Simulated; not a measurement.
The numbers below are computed, except where a source is named.
Problem. Valence configurations of Th IV (all share [Rn]). Level of theory: Dirac Kohn-Sham, LDA (Slater exchange, Perdew-Wang correlation), spin-unpolarised, spherical densities, point nucleus; open shells fill j = l - 1/2 first (a radial shooting solver on a logarithmic mesh with Libxc functionals). Order these by energy: 7p1; 5f1; 5f0.5 6d0.5; 7s1; 6d1; 5f0.5 7p0.5.

Solution. From the lowest, in eV above it: 5f1 0.000; 5f0.5 6d0.5 0.731; 6d1 1.905; 7s1 3.440; 5f0.5 7p0.5 3.566; 7p1 8.022. NIST lists [Rn] 5f1 as the ground configuration; this level of theory agrees among the configurations tried. The energies are those of spherical spin-averaged densities, not of single terms.

Cost: 6 timed runs behind this took 0.25 to 0.3 s of wall time each (median 0.27 s), on one thread (processor not recorded).
